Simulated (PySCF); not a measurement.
PySCF was given this input:
```python
from pyscf import gto, scf, dft

mol = gto.Mole()
mol.atom = '''
    O     1.51152948    0.46643886   -1.24309723
    S     0.62912650    0.24409693   -0.15893908
    O     1.27185554    0.70569780    1.20618995
    C    -0.98062429    1.07394080   -0.20980790
    C    -1.93264431   -0.10768255   -0.28481530
    C    -1.34456367   -1.23699743    0.57124462
    C     0.08377631   -1.46043585    0.11289643
    H     2.18642629    1.01690896    1.19639492
    H    -1.01882340    1.73861810   -1.06683965
    H    -1.07813283    1.63362773    0.71664594
    H    -2.03764828   -0.44275329   -1.31783511
    H    -2.92128192    0.16891887    0.08009021
    H    -1.35807917   -0.95174420    1.62418067
    H    -1.93697440   -2.14443754    0.45965375
    H     0.72363159   -1.93507359    0.84927960
    H     0.15211376   -1.97965890   -0.84039368
'''
mol.basis = 'aug-cc-pvdz'
mol.charge = 1
mol.verbose = 4
mol.build()

mf = dft.RKS(mol)
mf.xc = 'blyp'
mf = mf.density_fit(auxbasis='def2-universal-jkfit')
mf.kernel()
```

Question: What does this run give for the number of basis functions, Mulliken (on the basis functions themselves) charges in atom order, HOMO-LUMO gap, total energy, nuclear repulsion energy?

Answer: 
* **number of basis functions**: 246
* **Mulliken (on the basis functions themselves) charges in atom order**: O1 -0.68, S2 1.66, O3 -0.45, C4 0.95, C5 1.17, C6 1.05, C7 0.98, H8 0.10, H9 -0.41, H10 -0.45, H11 -0.59, H12 -0.45, H13 -0.57, H14 -0.43, H15 -0.43, H16 -0.45 (the strongly positive carbons and negative hydrogens on them are an artefact of Mulliken's partition with diffuse functions, not the molecule's real polarity)
* **HOMO-LUMO gap**: 6.12 eV
* **total energy**: -706.0580 Eh
* **nuclear repulsion energy**: 441.7526 Eh
